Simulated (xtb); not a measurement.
CH₃ClGa, charge -1, singlet, geometry from GFN2-xTB of the parent state (such geometries of metal compounds can be far from the true shape) (a state made from the parent by changing its charge); GFN2-xTB (xtb).

Here is a job for xtb.
```
$ xtb mol.xyz --gfn 2 --chrg -1 --uhf 0 --json

# file mol.xyz
6

Ga     0.50176795     0.31351713     0.10944034
C     -0.42148577     1.58617638    -1.41951157
H     -1.34994940     1.96354136    -0.99462624
H     -0.63299857     0.93812317    -2.26812967
H      0.23050747     2.40482668    -1.71042882
Cl    -0.66314421    -1.44368120     0.59397669
```

Q: Predict the main parts of the log of this xtb run.

A: 
```
   ID    Z sym.   atoms
    1   31 Ga     1
    2    6 C      2
    3    1 H      3-5
    4   17 Cl     6

           -------------------------------------------------
          |                Calculation Setup                |
           -------------------------------------------------

           -------------------------------------------------
          |                 G F N 2 - x T B                 |
           -------------------------------------------------

          ...................................................
          :                      SETUP                      :
          :.................................................:
          :  # basis functions                  27          :
          :  # atomic orbitals                  25          :
          :  # shells                           11          :
          :  # electrons                        18          :
          :  max. iterations                   250          :
          :  Hamiltonian                  GFN2-xTB          :
          :  restarted?                      false          :
          :  GBSA solvation                  false          :
          :  PC potential                    false          :
          :  electronic temp.          300.0000000     K    :
          :  accuracy                    1.0000000          :
          :  -> integral cutoff          0.2500000E+02      :
          :  -> integral neglect         0.1000000E-07      :
          :  -> SCF convergence          0.1000000E-05 Eh   :
          :  -> wf. convergence          0.1000000E-03 e    :
          :  Broyden damping             0.4000000          :
          :  net charge                         -1          :
          :  unpaired electrons                  0          :
          ...................................................

 iter      E             dE          RMSdq      gap      omega  full diag
   1     -9.6764624 -0.967646E+01  0.112E+01    2.80       0.0  T
   2     -9.7119556 -0.354932E-01  0.497E+00    3.74       1.0  T
   3     -9.7136725 -0.171694E-02  0.285E+00    3.63       1.0  T
   4     -9.7141295 -0.456952E-03  0.686E-01    3.69       1.0  T
   5     -9.7142978 -0.168359E-03  0.277E-01    3.71       1.0  T
   6     -9.7143344 -0.366178E-04  0.197E-01    3.70       1.0  T
   7     -9.7144262 -0.917867E-04  0.553E-02    3.70       1.0  T
   8     -9.7144304 -0.419311E-05  0.136E-02    3.71       3.0  T
   9     -9.7144305 -0.432149E-07  0.380E-03    3.71      10.8  T
  10     -9.7144305 -0.257359E-09  0.914E-04    3.71      44.7  T
  11     -9.7144305 -0.748681E-10  0.214E-04    3.71     190.7  T

   *** convergence criteria satisfied after 11 iterations ***

         :::::::::::::::::::::::::::::::::::::::::::::::::::::
         ::                     SUMMARY                     ::
         :::::::::::::::::::::::::::::::::::::::::::::::::::::
         :: total energy              -9.659212378699 Eh    ::
         :: gradient norm              0.056690425795 Eh/a0 ::
         :: HOMO-LUMO gap              3.706576159361 eV    ::
         ::.................................................::
         :: SCC energy                -9.714430195604 Eh    ::
         :: -> isotropic ES            0.117661059160 Eh    ::
         :: -> anisotropic ES          0.001298779242 Eh    ::
         :: -> anisotropic XC         -0.001233465158 Eh    ::
         :: -> dispersion             -0.003275101555 Eh    ::
         :: repulsion energy           0.055217816905 Eh    ::
         :: add. restraining           0.000000000000 Eh    ::
         :: total charge              -1.000000000000 e     ::
         :::::::::::::::::::::::::::::::::::::::::::::::::::::

           -------------------------------------------------
          |                Property Printout                |
           -------------------------------------------------

    * Orbital Energies and Occupations

         #    Occupation            Energy/Eh            Energy/eV
      -------------------------------------------------------------
         1        2.0000           -0.8579829             -23.3469
         2        2.0000           -0.3636305              -9.8949
         3        2.0000           -0.2771495              -7.5416
         4        2.0000           -0.2646402              -7.2012
         5        2.0000           -0.2642866              -7.1916
         6        2.0000           -0.2356369              -6.4120
         7        2.0000           -0.2345475              -6.3824
         8        2.0000           -0.1986456              -5.4054
         9        2.0000           -0.1062677              -2.8917 (HOMO)
        10                          0.0299464               0.8149 (LUMO)
        11                          0.1070168               2.9121
        12                          0.1417131               3.8562
        13                          0.2090988               5.6899
        14                          0.2349528               6.3934
        15                          0.2426900               6.6039
        16                          0.2448341               6.6623
        17                          0.2482368               6.7549
        18                          0.2558099               6.9609
        19                          0.2867321               7.8024
        20                          0.2949380               8.0257
       ...                                ...                  ...
        25                          1.3089118              35.6173
      -------------------------------------------------------------
                  HL-Gap            0.1362142 Eh            3.7066 eV
             Fermi-level           -0.0381606 Eh           -1.0384 eV

     #   Z          covCN         q      C6AA      α(0)
     1  31 Ga       1.577    -0.163   229.960    34.443
     2   6 C        3.562    -0.204    25.580     7.372
     3   1 H        0.925    -0.060     4.335     3.256
     4   1 H        0.925    -0.058     4.287     3.238
     5   1 H        0.925    -0.066     4.498     3.317
     6  17 Cl       0.790    -0.450   113.812    16.320

 Mol. C6AA /au·bohr⁶  :       1342.243334
 Mol. C8AA /au·bohr⁸  :      75455.068328
 Mol. α(0) /au        :         67.945500

Wiberg/Mayer (AO) data.
largest (>0.10) Wiberg bond orders for each atom

 ---------------------------------------------------------------------------
     #   Z sym  total        # sym  WBO       # sym  WBO       # sym  WBO
 ---------------------------------------------------------------------------
     1  31 Ga   1.996 --     6 Cl   1.016     2 C    0.847
     2   6 C    3.706 --     5 H    0.958     3 H    0.947     4 H    0.947
                             1 Ga   0.847
     3   1 H    0.996 --     2 C    0.947
     4   1 H    0.997 --     2 C    0.947
     5   1 H    0.996 --     2 C    0.958
     6  17 Cl   1.027 --     1 Ga   1.016
 ---------------------------------------------------------------------------

Topologies differ in total number of bonds
Writing topology from bond orders to xtbtopo.mol

molecular dipole:
                 x           y           z       tot (Debye)
 q only:        0.765      -0.103       0.581
   full:        0.271       0.317      -0.048       1.067
molecular quadrupole (traceless):
                xx          xy          yy          xz          yz          zz
 q only:        4.336      -0.879      -4.868      -0.487       7.231       0.532
  q+dip:        3.116      -3.541      -5.398       0.071       6.418       2.283
   full:        2.894      -4.095      -5.586      -0.997       7.590       2.692

           -------------------------------------------------
          | TOTAL ENERGY               -9.659212378699 Eh   |
          | GRADIENT NORM               0.056690425795 Eh/α |
          | HOMO-LUMO GAP               3.706576159361 eV   |
           -------------------------------------------------

normal termination of xtb
```
